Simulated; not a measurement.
Molecule: CH8ClNSi2 (charge 0, singlet). SMILES: C[SiH](Cl)N[SiH3]
Structure (B3LYP-D3(BJ)/def2-TZVP minimum search):
```
N
H 1 1.0121
Si 1 1.7175 2 113.86
Si 1 1.7354 2 115.04 3 167.18
H 3 1.4760 1 107.47 2 -24.70
H 4 1.4779 1 107.34 2 -178.44
H 4 1.4823 6 109.61 1 120.16
H 4 1.4825 6 109.26 7 117.87
C 3 1.8566 5 113.03 1 124.16
H 9 1.0905 3 111.19 5 176.61
H 9 1.0911 10 107.94 3 120.83
H 9 1.0919 10 108.47 11 117.56
Cl 3 2.0880 5 105.68 1 -119.20
```

Property: atomisation energy (electronic, to ground-state atoms), in kJ/mol. Valence correlation only, unless marked. UHF or UKS for open shells. Spin-orbit coupling is left out. Non-relativistic. The coupled-cluster limit lacks core correlation, which all-electron functionals hold. Basis-set limits of correlation are two-point, X^-3; Hartree-Fock from the larger set.

```
level                                                             program  atomisation energy (kJ/mol)
---------------------------------------------------------  --------------  ---------------------------
revPBE-D3(BJ)/def2-TZVPD                                  unnamed + dftd3                       4375.1
B3LYP-D4/def2-TZVPD                                       unnamed + dftd4                       4460.6
PBE0/STO-3G                                                       unnamed                       5407.3
PBE0/6-31G*                                                       unnamed                       4346.5
BHLYP-D3(BJ)/def2-TZVPD                                   unnamed + dftd3                            …
r2SCAN0/def2-TZVPD                                                unnamed                            …
CAM-B3LYP-D4/def2-TZVPD                                   unnamed + dftd4                       4479.4
wB97X-V/def2-TZVPD                                                unnamed                       4492.6
B2PLYP-D4/def2-TZVPD                                      unnamed + dftd4                       4413.8
PBE-QIDH/def2-TZVPD                                               unnamed                            …
RPA@PBE/cc-pV(T+d)Z                                               unnamed                       4178.5
CCSD/6-31G                                                        unnamed                       3505.1
CCSD/6-31G*                                                       unnamed                            …
CCSD/aug-cc-pV(T+d)Z                                              unnamed                       4319.5
CCSD/cc-pV(Q+d)Z                                                  unnamed                       4371.7
CCSD(T) with core electrons (1s frozen past Ne)/cc-pwCVTZ         unnamed                       4360.5
CCSD(T)/CBS(cc-pV(T+d)Z,cc-pV(Q+d)Z)                              unnamed                       4479.6
```

### Question
Some entries are withheld; supply them.

### Answer

- BHLYP-D3(BJ)/def2-TZVPD, atomisation energy (kJ/mol): 4396.2
- r2SCAN0/def2-TZVPD, atomisation energy (kJ/mol): 4407.4
- PBE-QIDH/def2-TZVPD, atomisation energy (kJ/mol): 4404.6
- CCSD/6-31G*, atomisation energy (kJ/mol): 3909.1
